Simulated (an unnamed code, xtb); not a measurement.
## A geometry optimisation of C3H8BCl with r2SCAN-D4/def2-SVP

The starting geometry of this gas-phase singlet was built from a drawn formula by distance geometry and a force field; its bonds are those of `BC(C)(C)Cl`.

```xyz
13

C     0.3847    0.9114    0.2568
C     1.8576    1.3340    0.1681
C     0.2505   -0.5492    0.6759
B    -0.3436    1.1711   -1.1265
Cl   -0.3620    1.9777    1.5008
H    -1.5415    0.9492   -1.1826
H     0.1832    1.5978   -2.0791
H     2.3363    1.1778    1.1709
H     1.9456    2.3972   -0.1318
H     2.3682    0.6715   -0.5636
H     0.6688   -1.1714   -0.0634
H     0.7662   -0.7020    1.7044
H    -0.8384   -0.7748    0.7990
```

**Question.** Where would you expect an optimisation with r2SCAN-D4/def2-SVP to take it?

**Answer.** A new bond forms, giving a structure with Cl5 bridging C1 and B4, given below by its coordinates. Contacts that close: B4–Cl5 (2.75 → 2.12 Å).

The energy falls by 0.59 eV over 11 steps:

```csv
step,E − E(last) (eV)
1,0.590
2,0.364
3,0.304
4,0.263
5,0.178
7,0.023
8,0.010
9,0.000
10,0.000
11,0.000
```

Final geometry (Å):

```csv
atom,x (Å),y (Å),z (Å)
C,0.5214,0.7567,0.0887
C,1.9470,1.2307,0.1446
C,0.2651,-0.5712,0.7452
B,-0.4725,1.3255,-0.9866
Cl,-0.6040,2.1042,0.9774
H,-1.4950,0.7234,-1.2093
H,-0.1005,2.2177,-1.7099
H,2.3750,1.1676,1.1582
H,2.0526,2.2546,-0.2381
H,2.5379,0.5645,-0.5090
H,0.7628,-1.3409,0.1285
H,0.6915,-0.6318,1.7597
H,-0.8060,-0.8107,0.7795
```

From the same start GFN2-xTB reaches the same bonding as this run.

The end wasn't checked by frequencies. Run with the unnamed code, 19 s on 2 threads of Intel(R) Xeon(R) 6975P-C (Granite Rapids), with other jobs on the host.
